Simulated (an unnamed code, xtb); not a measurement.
# Isomers of C5H4O2 in order of energy

3 gas-phase structures of C5H4O2, from a drawn sample of its isomers (lower ones may exist). Each was relaxed with GFN2-xTB; where two conformers were screened, the lower at r2SCAN-D4/def2-SVP is listed:

A. `O=Cc1ccoc1`, a singlet
B. `O=C=C/C=C/C=O`, a singlet
C. `O=Cc1ccco1`, a singlet

Question: Estimate their order in r2SCAN-D4/def2-SVP energy at these geometries, lowest first.

Answer: Calculated order at r2SCAN-D4/def2-SVP: C (0.0), A (2.0), B (15.7) kcal/mol.

Energies above the lowest of each column, in kcal/mol; the last columns are at B3LYP/def2-SVP geometries:

| structure | GFN2-xTB | HF/STO-3G | r2SCAN-D4/def2-SVP | B3LYP/def2-SVP | CCSD(T)/def2-SVP + ΔMP2/def2-TZVPP |
| --- | --- | --- | --- | --- | --- |
| C | 0.0 | 0.0 | 0.0 | 0.0 | 0.0 |
| A | 1.6 | 0.5 | 2.0 | 1.6 | 0.6 |
| B | 29.0 | 49.0 | 15.7 | 13.0 | 14.7 |

Every level run on C puts it lowest or level with the lowest. Flexible structures stand in one conformer each, not always the lowest. ΔMP2 is the change of the MP2 energy from the smaller to the larger basis.

Programs: unnamed code, xtb 6.7.1.

Wall-clock times with 11 atoms in the input: unnamed code (15 runs), 0.16 to 20 s each. They ran on 2 threads of Arm Neoverse V2. The hosts were shared with other jobs. The unnamed code was a development build.
